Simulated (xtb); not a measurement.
xtb input (GFN1-xTB):

```bash
xtb mol.xyz --gfn 1 --sp --chrg 0 --uhf 0
```
mol.xyz:
```
6

P     -1.02027206    -0.47127800    -0.05348212
P      1.02027508     0.47110689     0.05491295
H     -1.51764144     0.25666815     1.06041507
H     -1.51478581     0.48948324    -0.97567300
H      1.52191029    -0.49872576     0.96366793
H      1.51047169    -0.24485897    -1.06987245
```

End of the output:

```
         :::::::::::::::::::::::::::::::::::::::::::::::::::::
         ::                     SUMMARY                     ::
         :::::::::::::::::::::::::::::::::::::::::::::::::::::
         :: total energy              -7.427026457446 Eh    ::
         :: gradient norm              0.034583200434 Eh/a0 ::
         :: HOMO-LUMO gap              4.841713376843 eV    ::
         ::.................................................::
         :: SCC energy                -7.459647398549 Eh    ::
         :: -> electrostatic           0.000103160201 Eh    ::
         :: repulsion energy           0.034285298666 Eh    ::
         :: dispersion energy         -0.001664357563 Eh    ::
         :: halogen bond corr.         0.000000000000 Eh    ::
         :: add. restraining           0.000000000000 Eh    ::
         :: total charge              -0.000000000000 e     ::
         :::::::::::::::::::::::::::::::::::::::::::::::::::::

           -------------------------------------------------
          |                Property Printout                |
           -------------------------------------------------

    * Orbital Energies and Occupations

         #    Occupation            Energy/Eh            Energy/eV
      -------------------------------------------------------------
         1        2.0000           -0.7476069             -20.3434
         2        2.0000           -0.7042197             -19.1628
         3        2.0000           -0.5041849             -13.7196
         4        2.0000           -0.4742192             -12.9042
         5        2.0000           -0.4646021             -12.6425
         6        2.0000           -0.4520124             -12.2999
         7        2.0000           -0.3952696             -10.7558 (HOMO)
         8                         -0.2173399              -5.9141 (LUMO)
         9                         -0.1800706              -4.9000
        10                         -0.1790191              -4.8714
        11                         -0.1395453              -3.7972
        12                         -0.0776490              -2.1129
        13                         -0.0738748              -2.0102
        14                         -0.0645114              -1.7554
        15                         -0.0365928              -0.9957
        16                         -0.0274503              -0.7470
        17                         -0.0135510              -0.3687
        18                         -0.0094420              -0.2569
       ...                                ...                  ...
        26                          1.1165686              30.3834
Note: The following floating-point exceptions are signalling: IEEE_DENORMAL
normal termination of xtb
      -------------------------------------------------------------
                  HL-Gap            0.1779297 Eh            4.8417 eV
             Fermi-level           -0.3063047 Eh           -8.3350 eV

  Mulliken/CM5 charges         n(s)   n(p)   n(d)
     1P    -0.02149 -0.18578   1.785  3.115  0.121
     2P    -0.02149 -0.18578   1.785  3.115  0.121
     3H     0.01071  0.09285   0.989  0.000  0.000
     4H     0.01078  0.09293   0.989  0.000  0.000
     5H     0.01071  0.09285   0.989  0.000  0.000
     6H     0.01078  0.09293   0.989  0.000  0.000

Wiberg/Mayer (AO) data.
largest (>0.10) Wiberg bond orders for each atom

 ---------------------------------------------------------------------------
     #   Z sym  total        # sym  WBO       # sym  WBO       # sym  WBO
 ---------------------------------------------------------------------------
     1  15 P    3.249 --     2 P    1.252     3 H    0.975     4 H    0.975
     2  15 P    3.249 --     1 P    1.252     5 H    0.975     6 H    0.975
     3   1 H    1.006 --     1 P    0.975
     4   1 H    1.006 --     1 P    0.975
     5   1 H    1.006 --     2 P    0.975
     6   1 H    1.006 --     2 P    0.975
 ---------------------------------------------------------------------------

Topologies differ in total number of bonds
Writing topology from bond orders to xtbtopo.mol

 dipole moment from electron density (au)
     X       Y       Z
  -0.0000   0.0004  -0.0037  total (Debye):    0.010

           -------------------------------------------------
          | TOTAL ENERGY               -7.427026457446 Eh   |
          | GRADIENT NORM               0.034583200434 Eh/α |
          | HOMO-LUMO GAP               4.841713376843 eV   |
           -------------------------------------------------

------------------------------------------------------------------------
------------------------------------------------------------------------
 total:
 SCF:
```
